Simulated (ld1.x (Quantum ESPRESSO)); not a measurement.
## Building the TM potential for calcium (LDA (PZ), scalar-relativistic).

Input for ld1.x (Quantum ESPRESSO) 7.5:

```
&input
   title='Ca', zed=20., rel=1, dft='PZ', iswitch=3,
   config='[Ar] 3d0 4s2 4p0',
   nld=3, rlderiv=4.55, eminld=-2.0, emaxld=5.0, deld=0.02
 /
 &inputp
   pseudotype=2, tm=.true., lloc=2,
   nlcc=.true.,
   file_pseudopw='Ca.UPF', file_wfcaegen='ae.wfc', file_wfcncgen='nc.wfc', file_beta='beta', file_chi='chi'
 /
3
4S  1  0   2.00   0.00  3.05  3.05  0.0
4P  2  1   0.00   0.00  4.20  4.20  0.0
3D  3  2   0.00   0.00  2.65  2.65  0.0
 &test
   configts(1)='3d0 4s2 4p0'
 /
```

Command:

```bash
ld1.x < Ca.in > Ca.out
```

Resulting log (shortened: banner, matrices, multipoles, cross overlaps and the repeated all-electron block are left out):

```
Program LD1 v.7.5
     --------------------------- All-electron run ----------------------------

     Ca
     scalar relativistic calculation

     atomic number is 20.00
     dft =PZ   lsd =0 sic =0 latt =0  beta=0.20 tr2=1.0E-14
     Exchange-correlation= PZ
                           (   1   1   0   0   0   0   0)
     mesh =1169 r(mesh) =  99.90979 a.u. xmin = -7.00 dx = 0.01250
     1 Ry =  13.60569312 eV, c = 137.03599908

     n l     nl                  e(Ry)          e(Ha)          e(eV)
     1 0     1S 1( 2.00)      -289.4392      -144.7196     -3938.0213
     2 0     2S 1( 2.00)       -30.3638       -15.1819      -413.1205
     2 1     2P 1( 6.00)       -24.5916       -12.2958      -334.5861
     3 0     3S 1( 2.00)        -3.4414        -1.7207       -46.8227
     3 1     3P 1( 6.00)        -2.0563        -1.0281       -27.9772
     3 2     3D 1( 0.00)        -0.1567        -0.0783        -2.1319
     4 0     4S 1( 2.00)        -0.2844        -0.1422        -3.8688
     4 1     4P 1( 0.00)        -0.1059        -0.0530        -1.4413

     final scf error:  8.2E-15 reached in  23 iterations

     Etot =   -1357.377839 Ry,    -678.688920 Ha,  -18468.066335 eV

     Ekin =    1365.740427 Ry,     682.870214 Ha,   18581.845137 eV
     Encl =   -3227.098471 Ry,   -1613.549235 Ha,  -43906.911472 eV
     Eh   =     572.580625 Ry,     286.290313 Ha,    7790.356278 eV
     Exc  =     -68.600421 Ry,     -34.300211 Ha,    -933.356278 eV

     normalization and overlap integrals

     s(1S/1S) =  1.000000  <r> =   0.0770  <r2> =    0.0080  r(max) =   0.0506
     s(2S/2S) =  1.000000  <r> =   0.3655  <r2> =    0.1583  r(max) =   0.3025
     s(2P/2P) =  1.000000  <r> =   0.3284  <r2> =    0.1335  r(max) =   0.2477
     s(3S/3S) =  1.000000  <r> =   1.1584  <r2> =    1.5516  r(max) =   0.9918
     s(3P/3P) =  1.000000  <r> =   1.2740  <r2> =    1.9199  r(max) =   1.0427
     s(3D/3D) =  1.000000  <r> =   2.3275  <r2> =    7.5803  r(max) =   1.2895
     s(4S/4S) =  1.000000  <r> =   3.9719  <r2> =   18.1334  r(max) =   3.3343
     s(4P/4P) =  1.000000  <r> =   5.3404  <r2> =   33.1686  r(max) =   4.3897

     ------------------------ End of All-electron run ------------------------

     --------------------- Generating NC pseudopotential ---------------------

      Generating local pot.: lloc=2, matching radius rcloc =   2.6500

      Computing core charge for nlcc:

       r > 2.35 : true rho core
       r < 2.35 : rho core = a sin(br)/r    a=   0.76  b=   1.17

      Integrated core pseudo-charge :   1.91

      Wfc   4S  rcut= 3.017  Using Troullier-Martins method

      Wfc   4P  rcut= 4.176  Using Troullier-Martins method

     ------------------- End of pseudopotential generation -------------------

     Computing logarithmic derivative in   4.52916
     Computing logarithmic derivative in   4.52916
     Computing the partial wave expansion
     R is outside the sphere for l=    0 j= 0.00
     R is outside the sphere for l=    1 j= 0.00
       no projector for channel:   2

     ---------------------- Testing the pseudopotential ----------------------

     Ca
     scalar relativistic calculation

     atomic number is 20.00   valence charge is  2.00
     dft =PZ   lsd =0 sic =0 latt =0  beta=0.20 tr2=1.0E-14
     mesh =1169 r(mesh) =  99.90979 xmin = -7.00 dx = 0.01250

     n l     nl             e AE (Ry)        e PS (Ry)    De AE-PS (Ry)
     3 2     3D   1( 0.00)       -0.15669       -0.15669        0.00000
     1 0     4S   1( 2.00)       -0.28435       -0.28435        0.00000
     2 1     4P   1( 0.00)       -0.10593       -0.10593        0.00000

     eps = 2.7E-17  iter =  4

     Etot =   -1357.377839 Ry,    -678.688920 Ha,  -18468.066335 eV
     Etotps =    -2.378086 Ry,      -1.189043 Ha,     -32.355504 eV

     Ekin =       0.326412 Ry,       0.163206 Ha,       4.441060 eV
     Encl =      -2.397428 Ry,      -1.198714 Ha,     -32.618667 eV
     Ehrt =       0.906534 Ry,       0.453267 Ha,      12.334030 eV
     Ecxc =      -1.661421 Ry,      -0.830710 Ha,     -22.604778 eV
     (Ecc =      -1.021123 Ry,      -0.510561 Ha,     -13.893084 eV)
     Epseu=       0.447816 Ry,       0.223908 Ha,       6.092850 eV

     ---------------------- End of pseudopotential test ----------------------
```

Note: ghost states, extra bound levels that the all-electron valence spectrum of the same l lacks: s at -52.9 eV, p at -11.7 eV. A true bound ghost makes a file unfit for plane-wave use.

Generation and configuration tests took about 1.4 s on one core of a shared server CPU.

Transferability test of the new file with ld1.x, input:

```
&input
   title='Ca', zed=20., rel=1, dft='PZ', iswitch=2,
   config='[Ar] 3d0 4s2 4p0'
 /
 &test
   file_pseudo='Ca.UPF', nconf=10,
   configts(1)='3d0 4s2 4p0',
   configts(2)='3d0 4s1 4p0',
   configts(3)='3d0 4s1.5 4p0',
   configts(4)='3d0 4s1 4p1',
   configts(5)='3d1 4s1 4p0',
   configts(6)='3d0.5 4s1.5 4p0',
   configts(7)='3d0 4s0 4p2',
   configts(8)='3d0 4s0 4p1',
   configts(9)='3d0 4s1 4p0', lsdts(9)=1,
   configts(10)='3d0 4s1.5 4p0', lsdts(10)=1
 /
```

```bash
ld1.x < Ca.test.in > Ca.test.out
```

Pseudopotential blocks of its output, shortened (energy terms left out; the distinct warnings before each block abridged to one line each):

```
     ---------------------- Testing the pseudopotential ----------------------

     n l     nl             e AE (Ry)        e PS (Ry)    De AE-PS (Ry)
     3 2     3D   1( 0.00)       -0.15669       -0.15669       -0.00000
     1 0     4S   1( 2.00)       -0.28435       -0.28435        0.00000
     2 1     4P   1( 0.00)       -0.10593       -0.10593        0.00000

     eps = 2.4E-15  iter =  3

     Etot =   -1357.377839 Ry,    -678.688920 Ha,  -18468.066335 eV
     Etotps =    -2.378086 Ry,      -1.189043 Ha,     -32.355506 eV

     ---------------------- End of pseudopotential test ----------------------

          Warning: n=2, l=1 expected 0 nodes, found 1
     ---------------------- Testing the pseudopotential ----------------------

     n l     nl             e AE (Ry)        e PS (Ry)    De AE-PS (Ry)
     3 2     3D   1( 0.00)       -0.63113       -0.63169        0.00056
     1 0     4S   1( 1.00)       -0.67432       -0.67491        0.00058
     2 1     4P   1( 0.00)       -0.44581       -0.51282        0.06700  !

     eps = 8.0E-15  iter =  6

     Etot =   -1356.902836 Ry,    -678.451418 Ha,  -18461.603590 eV
     Etotps =    -1.902928 Ry,      -0.951464 Ha,     -25.890658 eV
     dEtot_ae =       0.475003 Ry
     dEtot_ps =       0.475158 Ry,   Delta E=      -0.000155 Ry

     ---------------------- End of pseudopotential test ----------------------

          ---------------------- Testing the pseudopotential ----------------------

     n l     nl             e AE (Ry)        e PS (Ry)    De AE-PS (Ry)
     3 2     3D   1( 0.00)       -0.38154       -0.38161        0.00007
     1 0     4S   1( 1.50)       -0.47286       -0.47292        0.00006
     2 1     4P   1( 0.00)       -0.26858       -0.26834       -0.00024

     eps = 8.2E-15  iter =  5

     Etot =   -1357.189200 Ry,    -678.594600 Ha,  -18465.499769 eV
     Etotps =    -2.189433 Ry,      -1.094716 Ha,     -29.788748 eV
     dEtot_ae =       0.188639 Ry
     dEtot_ps =       0.188653 Ry,   Delta E=      -0.000014 Ry

     ---------------------- End of pseudopotential test ----------------------

          ---------------------- Testing the pseudopotential ----------------------

     n l     nl             e AE (Ry)        e PS (Ry)    De AE-PS (Ry)
     3 2     3D   1( 0.00)       -0.23766       -0.24107        0.00341
     1 0     4S   1( 1.00)       -0.33429       -0.33503        0.00073
     2 1     4P   1( 1.00)       -0.14617       -0.14611       -0.00006

     eps = 5.3E-15  iter =  9

     Etot =   -1357.194756 Ry,    -678.597378 Ha,  -18465.575351 eV
     Etotps =    -2.194654 Ry,      -1.097327 Ha,     -29.859787 eV
     dEtot_ae =       0.183084 Ry
     dEtot_ps =       0.183432 Ry,   Delta E=      -0.000348 Ry

     ---------------------- End of pseudopotential test ----------------------

          ---------------------- Testing the pseudopotential ----------------------

     n l     nl             e AE (Ry)        e PS (Ry)    De AE-PS (Ry)
     3 2     3D   1( 1.00)       -0.06297       -0.06134       -0.00163
     1 0     4S   1( 1.00)       -0.25042       -0.25089        0.00046
     2 1     4P   1( 0.00)       -0.09306       -0.09460        0.00155

     eps = 8.9E-15  iter = 12

     Etot =   -1357.213058 Ry,    -678.606529 Ha,  -18465.824363 eV
     Etotps =    -2.212362 Ry,      -1.106181 Ha,     -30.100720 eV
     dEtot_ae =       0.164782 Ry
     dEtot_ps =       0.165724 Ry,   Delta E=      -0.000942 Ry

     ---------------------- End of pseudopotential test ----------------------

          ---------------------- Testing the pseudopotential ----------------------

     n l     nl             e AE (Ry)        e PS (Ry)    De AE-PS (Ry)
     3 2     3D   1( 0.50)       -0.09157       -0.09050       -0.00107
     1 0     4S   1( 1.50)       -0.26012       -0.25990       -0.00022
     2 1     4P   1( 0.00)       -0.09447       -0.09509        0.00062

     eps = 1.6E-16  iter = 12

     Etot =   -1357.302703 Ry,    -678.651352 Ha,  -18467.044056 eV
     Etotps =    -2.302827 Ry,      -1.151413 Ha,     -31.331553 eV
     dEtot_ae =       0.075136 Ry
     dEtot_ps =       0.075259 Ry,   Delta E=      -0.000123 Ry

     ---------------------- End of pseudopotential test ----------------------

          BEWARE! Errors in PS-KS equations
     Warning: n=1, l=0 expected 0 nodes, found 1
     Warning: n=3, l=2 expected 0 nodes, found 1
     ---------------------- Testing the pseudopotential ----------------------

     n l     nl             e AE (Ry)        e PS (Ry)    De AE-PS (Ry)
     3 2     3D   1( 0.00)       -0.31148       -0.31148        0.00000
     1 0     4S   1( 0.00)       -0.37607       -0.37607        0.00000
     2 1     4P   1( 2.00)       -0.17839       -0.17839        0.00000

     eps = 3.7E-30  iter =  3

     Etot =   -1357.001748 Ry,    -678.500874 Ha,  -18462.949349 eV
     Etotps =    -1.377900 Ry,      -0.688950 Ha,     -18.747282 eV
     dEtot_ae =       0.376092 Ry
     dEtot_ps =       1.000186 Ry,   Delta E=      -0.624094 Ry

     ---------------------- End of pseudopotential test ----------------------

          BEWARE! Errors in PS-KS equations
     ---------------------- Testing the pseudopotential ----------------------

     n l     nl             e AE (Ry)        e PS (Ry)    De AE-PS (Ry)
     3 2     3D   1( 0.00)       -0.70554       -0.70554        0.00000
     1 0     4S   1( 0.00)       -0.71814       -0.71814        0.00000
     2 1     4P   1( 1.00)       -0.48713       -0.60321        0.11608  !

     eps = 9.6E-24  iter =  4

     Etot =   -1356.673370 Ry,    -678.336685 Ha,  -18458.481537 eV
     Etotps =    -1.624332 Ry,      -0.812166 Ha,     -22.100162 eV
     dEtot_ae =       0.704470 Ry
     dEtot_ps =       0.753754 Ry,   Delta E=      -0.049284 Ry

     ---------------------- End of pseudopotential test ----------------------

          ---------------------- Testing the pseudopotential ----------------------

     n l     nl             e AE (Ry)        e PS (Ry)    De AE-PS (Ry)
     3 2     3D   1( 0.00)       -0.64085       -0.64455        0.00370
     1 0     4S   1( 1.00)       -0.69764       -0.69849        0.00085
     2 1     4P   1( 0.00)       -0.46547       -0.52219        0.05672  !
     3 2     3D   2( 0.00)       -0.61021       -0.60869       -0.00152
     1 0     4S   2( 0.00)       -0.62566       -0.62751        0.00186
     2 1     4P   2( 0.00)       -0.40033       -0.40033        0.00000

     eps = 8.4E-16  iter =  7

     Etot =   -1356.918114 Ry,    -678.459057 Ha,  -18461.811458 eV
     Etotps =    -1.918195 Ry,      -0.959097 Ha,     -26.098372 eV
     dEtot_ae =       0.459725 Ry
     dEtot_ps =       0.459891 Ry,   Delta E=      -0.000166 Ry

     ---------------------- End of pseudopotential test ----------------------

          ---------------------- Testing the pseudopotential ----------------------

     n l     nl             e AE (Ry)        e PS (Ry)    De AE-PS (Ry)
     3 2     3D   1( 0.00)       -0.38666       -0.38780        0.00113
     1 0     4S   1( 1.00)       -0.48307       -0.48323        0.00016
     2 1     4P   1( 0.00)       -0.27671       -0.27660       -0.00011
     3 2     3D   2( 0.00)       -0.37464       -0.37368       -0.00097
     1 0     4S   2( 0.50)       -0.46033       -0.46029       -0.00003
     2 1     4P   2( 0.00)       -0.25853       -0.25816       -0.00037

     eps = 3.6E-15  iter =  7

     Etot =   -1357.192021 Ry,    -678.596011 Ha,  -18465.538150 eV
     Etotps =    -2.192279 Ry,      -1.096139 Ha,     -29.827472 eV
     dEtot_ae =       0.185818 Ry
     dEtot_ps =       0.185807 Ry,   Delta E=       0.000011 Ry

     ---------------------- End of pseudopotential test ----------------------
```
